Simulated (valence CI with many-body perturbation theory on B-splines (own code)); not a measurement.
# Rn72+: electric-dipole lines

Level of theory: configuration interaction combined with many-body perturbation theory (CI+MBPT): four valence electrons over a frozen Dirac-Fock core [Ne], a basis of 11 s, 11 p, 10 d, 8 f, 5 g, 2 h functions for each j, with the one-electron correlation potential Σ1 (screened to all orders), the two-electron term Σ2, the three-electron term Σ3, Breit, model QED; selected single and double excitations, second order for the rest, scaled by the run's own slope (own B-spline code, finite nucleus).

No measured spectrum was set against this ion. As an estimate, large intervals hold to a few tenths of a per cent, small ones and those within an open d or f shell to about a per cent. Among the levels kept, up to 590 cm⁻¹ of a level comes from second order outside the variational space, and about a tenth of that is noise between levels of different J, which matters for small intervals.

Lines 101 to 150 of 548 in falling wavelength, among levels below 3080.7 eV, chosen from the strongest by gf and those to the six lowest levels. Wavelengths and rates use the calculated energies. Electric multipoles are in the length gauge, E1 and E2 with the static RPA response of the core. Weak lines are less certain than strong ones. Lines between different terms over intervals too small for the method are left out, as are lines whose strength nearly cancels. The highest levels of a list are the least certain.

Levels are named by their leading jj configuration (3d3/2^4 stands for four electrons in 3d with j = 3/2), which in mixed levels can hold well under half, so a name can repeat and another be missing. Letters in brackets count levels of one name in rising energy.

| λ vac (Å) | Upper | Lower | A (s⁻¹) | log gf | Branch % |
| --- | --- | --- | --- | --- | --- |
| 28.97 | (3s 3p1/2 3d5/2^2) J=3 [b] | (3s 3p1/2 3p3/2 3d5/2) J=2 [c] | 3.16e+11 | -0.56 | 16.1 |
| 28.95 | (3s 3p1/2 3d5/2^2) J=3 [b] | (3s 3p1/2 3p3/2 3d5/2) J=3 [d] | 1.81e+11 | -0.80 | 9.2 |
| 28.88 | (3p1/2^2 3d5/2^2) J=2 | (3p1/2^2 3p3/2 3d5/2) J=1 | 1.85e+11 | -0.94 | 14.6 |
| 28.80 | (3s^2 3d5/2^2) J=2 | (3s^2 3p3/2 3d5/2) J=1 | 3.37e+11 | -0.68 | 23.2 |
| 28.79 | (3p1/2^2 3d3/2 3d5/2) J=3 | (3s 3p1/2 3d3/2^2) J=2 [a] | 9.89e+10 | -1.07 | 14.5 |
| 28.78 | (3p1/2^2 3d3/2 3d5/2) J=4 | (3s 3p1/2 3d3/2^2) J=3 | 8.93e+10 | -1.00 | 11.8 |
| 28.76 | (3p1/2^2 3d5/2^2) J=4 | (3p1/2^2 3p3/2 3d5/2) J=3 | 4.30e+11 | -0.32 | 38.8 |
| 28.72 | (3s^2 3d5/2^2) J=4 | (3s^2 3p3/2 3d5/2) J=3 | 8.90e+11 | 0.00 | 69.8 |
| 28.71 | (3s 3p3/2^2 3d5/2) J=1 [a] | (3s 3p3/2^3) J=2 | 3.61e+11 | -0.87 | 5.7 |
| 28.66 | (3s 3p3/2^2 3d5/2) J=3 [a] | (3s 3p3/2^3) J=2 | 1.62e+11 | -0.85 | 3.3 |
| 28.62 | (3s 3p1/2 3d5/2^2) J=1 [a] | (3s 3p1/2 3p3/2 3d5/2) J=0 | 1.99e+11 | -1.13 | 10.8 |
| 28.62 | (3s 3p1/2 3d5/2^2) J=2 [b] | (3s 3p1/2 3p3/2 3d5/2) J=2 [c] | 1.16e+11 | -1.15 | 6.8 |
| 28.60 | (3s 3p1/2 3d5/2^2) J=2 [b] | (3s 3p1/2 3p3/2 3d5/2) J=3 [d] | 1.40e+11 | -1.07 | 8.2 |
| 28.53 | (3s 3p1/2 3d3/2 3d5/2) J=2 [d] | (3s 3p1/2 3p3/2 3d3/2) J=1 [d] | 2.78e+11 | -0.77 | 2.0 |
| 28.52 | (3s 3p1/2 3d5/2^2) J=2 [b] | (3s 3p1/2 3p3/2 3d5/2) J=1 [c] | 1.29e+11 | -1.10 | 7.5 |
| 28.52 | (3s 3p1/2 3d3/2 3d5/2) J=4 [b] | (3s 3p1/2 3p3/2 3d3/2) J=3 [b] | 1.24e+11 | -0.86 | 9.7 |
| 28.51 | (3s 3p1/2 3d3/2 3d5/2) J=1 [b] | (3s 3p1/2 3p3/2 3d3/2) J=1 [c] | 3.84e+11 | -0.85 | 25.4 |
| 28.41 | (3s 3p1/2 3d5/2^2) J=1 [a] | (3s 3p1/2 3p3/2 3d5/2) J=1 [c] | 3.34e+11 | -0.92 | 18.1 |
| 28.32 | (3s 3p1/2 3d3/2 3d5/2) J=3 [d] | (3s 3p1/2 3p3/2 3d3/2) J=2 [d] | 3.94e+11 | -0.48 | 3.6 |
| 28.28 | (3s^2 3p3/2 3d5/2) J=2 | (3s^2 3p3/2^2) J=2 | 3.96e+11 | -0.62 | 85.5 |
| 28.26 | (3s 3p1/2 3d3/2 3d5/2) J=0 | (3s 3p1/2 3p3/2 3d3/2) J=1 [c] | 5.34e+11 | -1.19 | 37.9 |
| 28.22 | (3s 3p1/2 3d5/2^2) J=4 [a] | (3s 3p1/2 3p3/2 3d5/2) J=3 [a] | 6.16e+11 | -0.18 | 45.3 |
| 28.20 | (3s 3p1/2 3d3/2 3d5/2) J=3 [b] | (3s 3p1/2 3p3/2 3d3/2) J=2 [b] | 2.74e+11 | -0.64 | 21.1 |
| 28.19 | (3s 3p1/2^2 3d5/2) J=2 | (3s 3p1/2^2 3p3/2) J=1 | 3.88e+11 | -0.64 | 65.2 |
| 28.19 | (3s^2 3d3/2 3d5/2) J=3 | (3s^2 3p3/2 3d3/2) J=2 | 5.15e+11 | -0.37 | 3.4 |
| 28.17 | (3s 3p1/2 3d3/2 3d5/2) J=3 [a] | (3s 3p1/2 3p3/2 3d3/2) J=3 [a] | 7.74e+10 | -1.19 | 10.9 |
| 28.11 | (3s 3p1/2 3d5/2^2) J=5 | (3s 3p1/2 3p3/2 3d5/2) J=4 [b] | 3.99e+11 | -0.28 | 39.8 |
| 28.07 | (3s 3p1/2 3d5/2^2) J=2 [a] | (3s 3p1/2 3p3/2 3d5/2) J=1 [a] | 1.60e+11 | -1.03 | 11.8 |
| 28.04 | (3s 3p1/2 3p3/2 3d5/2) J=0 | (3s 3p1/2 3p3/2^2) J=1 [b] | 6.99e+11 | -1.08 | 26.4 |
| 28.02 | (3s 3p1/2 3d3/2 3d5/2) J=1 [c] | (3s 3p1/2 3p3/2 3d3/2) J=0 [b] | 2.23e+11 | -1.10 | 1.4 |
| 28.00 | (3s^2 3p1/2 3d5/2) J=2 | (3s^2 3p1/2 3p3/2) J=2 | 8.76e+10 | -1.29 | 12.4 |
| 27.95 | (3s 3p1/2 3d5/2^2) J=4 [b] | (3s 3p1/2 3p3/2 3d5/2) J=4 [c] | 2.67e+11 | -0.55 | 21.6 |
| 27.93 | (3s^2 3d5/2^2) J=2 | (3s^2 3p3/2 3d5/2) J=3 | 1.82e+11 | -0.97 | 12.5 |
| 27.90 | (3s 3p3/2^2 3d5/2) J=1 [b] | (3s 3p3/2^3) J=1 | 7.64e+11 | -0.57 | 5.2 |
| 27.90 | (3s 3p1/2 3d3/2 3d5/2) J=2 [a] | (3p1/2^2 3p3/2^2) J=2 | 2.26e+11 | -0.88 | 9.1 |
| 27.86 | (3s^2 3p1/2 3d5/2) J=3 | (3s^2 3p1/2 3p3/2) J=2 | 5.12e+11 | -0.38 | 100.0 |
| 27.85 | (3s 3p1/2 3p3/2 3d5/2) J=2 [a] | (3s 3p1/2 3p3/2^2) J=2 [a] | 3.93e+11 | -0.64 | 25.4 |
| 27.82 | (3s 3p1/2 3p3/2 3d5/2) J=3 [b] | (3s 3p1/2 3p3/2^2) J=3 | 4.22e+11 | -0.47 | 26.6 |
| 27.81 | (3p1/2^2 3d3/2 3d5/2) J=2 | (3p1/2^2 3p3/2 3d3/2) J=1 | 2.59e+11 | -0.82 | 35.5 |
| 27.74 | (3s 3p1/2 3d3/2 3d5/2) J=1 [c] | (3s 3p1/2 3p3/2 3d3/2) J=1 [d] | 2.15e+11 | -1.13 | 1.4 |
| 27.71 | (3p1/2^2 3p3/2 3d5/2) J=2 | (3s 3p1/2 3p3/2 3d3/2) J=1 [a] | 1.27e+11 | -1.14 | 6.1 |
| 27.68 | (3s 3p1/2 3d3/2 3d5/2) J=3 [c] | (3s 3p1/2 3p3/2 3d3/2) J=2 [c] | 4.93e+11 | -0.40 | 4.3 |
| 27.65 | (3s 3p1/2 3d5/2^2) J=1 [b] | (3s 3p1/2 3p3/2 3d5/2) J=2 [d] | 4.66e+11 | -0.80 | 25.6 |
| 27.65 | (3s 3p1/2 3d3/2 3d5/2) J=2 [b] | (3s 3p1/2 3p3/2 3d3/2) J=2 [b] | 3.21e+11 | -0.74 | 27.0 |
| 27.57 | (3s 3p1/2 3d5/2^2) J=2 [b] | (3s 3p1/2 3p3/2 3d5/2) J=1 [b] | 1.58e+11 | -1.05 | 9.3 |
| 27.56 | (3s^2 3d3/2 3d5/2) J=3 | (3s^2 3p3/2 3d3/2) J=3 | 8.84e+10 | -1.15 | 0.6 |
| 27.54 | (3p1/2^2 3p3/2 3d5/2) J=1 | (3p1/2^2 3p3/2^2) J=0 | 4.31e+11 | -0.83 | 16.1 |
| 27.53 | (3s 3p1/2 3p3/2 3d5/2) J=4 [b] | (3s 3p1/2 3p3/2^2) J=3 | 3.97e+11 | -0.39 | 42.1 |
| 27.50 | (3s 3p1/2 3d5/2^2) J=3 [b] | (3s 3p1/2 3p3/2 3d5/2) J=3 [c] | 1.77e+11 | -0.85 | 9.0 |
| 27.45 | (3s 3p1/2 3p3/2 3d5/2) J=2 [d] | (3s 3p1/2 3p3/2^2) J=1 [b] | 7.25e+11 | -0.39 | 6.7 |

(1) How does gf follow from A for the line at 28.95 Å?

## Answers

(1) gf = 1.4992 × (2J+1)_upper × A / σ², with σ = 3454380 cm⁻¹ and 2J+1 = 7: gf = 0.159.

Run time: a run of the calculation behind this took 90 s of wall time on one thread of Arm Neoverse V2. The host was shared with other jobs.
